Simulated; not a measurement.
Reactions of C₂H₂Cl₃F₃HfO (`FC(F)(F)C[O][Hf]([Cl])([Cl])[Cl]`).

Calculated with an electronic-structure code (gas phase, PBE0-D4/def2-TZVP geometries, no zero-point term in ΔE). CCSD(T)/CBS adds triple-zeta CCSD(T) − MP2 to the extrapolated MP2 energy (def2 sets, frozen cores). This one scheme is used for every species. def2 core potentials past Kr. For Ge, Hf, In, Se, Te outer-core shells are correlated without core-valence functions, which leaves a few kJ/mol of doubt a bond. Scalar relativity is left out up to krypton. One conformer a species, not always the lowest. Close contacts that the SMILES don't draw, and that count in the energies: F···In 2.52 Å in `[F][In]([F])[O]CC(F)(F)F`; H···Hf 2.67 Å in `CC[Se][Hf]([Cl])([Cl])[Cl]`.

```tsv
reaction	CCSD/CBS(def2) (kJ/mol)	CCSD(T)/CBS(def2) (kJ/mol)
`FC(F)(F)C[O][Hf]([Cl])([Cl])[Cl]` + `[CH3][Ge]([Cl])([Cl])[Cl]` → `[CH3][Hf]([Cl])([Cl])[Cl]` + `FC(F)(F)C[O][Ge]([Cl])([Cl])[Cl]`	165	165
`FC(F)(F)C[O][Hf]([Cl])([Cl])[Cl]` + `C=CC[TeH]` → `C=CC[Te][Hf]([Cl])([Cl])[Cl]` + `OCC(F)(F)F`	30	18
`FC(F)(F)C[O][Hf]([Cl])([Cl])[Cl]` + H₂ → `C[O][Hf]([Cl])([Cl])[Cl]` + `FC(F)F`	-45	-40
`FC(F)(F)C[O][Hf]([Cl])([Cl])[Cl]` + CH₃NH₂ → `[NH2][Hf]([Cl])([Cl])[Cl]` + `COCC(F)(F)F`	78	78
`FC(F)(F)C[O][Hf]([Cl])([Cl])[Cl]` + `[F][In]([F])[O][SiH3]` → `[SiH3][O][Hf]([Cl])([Cl])[Cl]` + `[F][In]([F])[O]CC(F)(F)F`	-19	-20
`FC(F)(F)C[O][Hf]([Cl])([Cl])[Cl]` + `CC[SeH]` → `CC[Se][Hf]([Cl])([Cl])[Cl]` + `OCC(F)(F)F`	47	40
`FC(F)(F)C[O][Hf]([Cl])([Cl])[Cl]` + HCl → `[Cl][Hf]([Cl])([Cl])[Cl]` + `OCC(F)(F)F`	-11	-12
`FC(F)(F)C[O][Hf]([Cl])([Cl])[Cl]` + `BN=C=O` → `O=C=[N][Hf]([Cl])([Cl])[Cl]` + `BOCC(F)(F)F`	-20	-21
`FC(F)(F)C[O][Hf]([Cl])([Cl])[Cl]` + H₂Se → `[Cl][Hf]([Cl])([Cl])[SeH]` + `OCC(F)(F)F`	49	46
```

Largest T1 diagnostic: 0.017, for `BN=C=O`.

Wall times of runs on species here (2 to 13 atoms): PBE0-D4/def2-TZVP relaxation (25 runs), 0.15 s to 2.8 min each on 2 to 4 threads, plus one NVIDIA H100 GPU for 7 of the runs; PBE0-D4/def2-TZVP vibrational analysis (24 runs), 0.15 s to 4.4 min each on 2 to 4 threads, plus one NVIDIA H100 GPU for 6 of the runs. They ran on various AMD EPYC and Arm Neoverse processors (where recorded). Some hosts and some GPUs were shared, so the times are rough. The program was a development build.
